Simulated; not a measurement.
Species: Os53+. Configuration: [Ar] 3d4 4d1 (not the ground configuration).

All-electron calculation, scalar-relativistic Kohn-Sham, BLYP, spin-unpolarised, spherical densities, finite nucleus; Fermi nuclear charge, rms radius 5.4126 fm. Program: a radial shooting solver on a logarithmic mesh with Libxc functionals.

Energy parts (eV):
total: -398287.87
kinetic: 447960.66
electron-nucleus: -897037.99
Hartree: 56510.23
exchange-correlation: -5720.78

Orbitals (lengths in bohr, moments of r in powers of bohr; <r^-3> diverges for s and p1/2; r(max) is where P^2 peaks; r(90%) holds 90 % of the orbital's charge):
| orbital | occ. | eigenvalue (eV) | r(90%) | r(max) | <r^-3> |
|---|---|---|---|---|---|
| 1s | 2 | -77346.34 | 0.0323 | 0.01103 | - |
| 2s | 2 | -16275.46 | 0.115 | 0.06325 | - |
| 2p | 6 | -14631.42 | 0.109 | 0.05202 | 22140 |
| 3s | 2 | -6042.601 | 0.270 | 0.1738 | - |
| 3p | 6 | -5556.216 | 0.272 | 0.1711 | 5634 |
| 3d | 4 | -5081.311 | 0.250 | 0.1372 | 731.8 |
| 4s | 0 | -3082.276 | 0.502 | 0.3558 | - |
| 4p | 0 | -2890.115 | 0.514 | 0.3621 | 2087 |
| 4d | 1 | -2698.004 | 0.507 | 0.3470 | 272.1 |

The highest occupied level is 4d at -2698.0 eV. The configuration is held as typed, so some empty levels lie below it. The density falls to 0.001 e/bohr^3 at r = 0.83 bohr. The electron density at the nucleus is 1.784e+06 e/bohr^3 (large components only). Summed over all electrons, <r^2> = 0.6217 bohr^2, which gives a Langevin (diamagnetic) susceptibility term of -0.492 x 10^-6 cm^3/mol.

Timing: the calculation behind this took 0.11 s on one thread (processor not recorded).
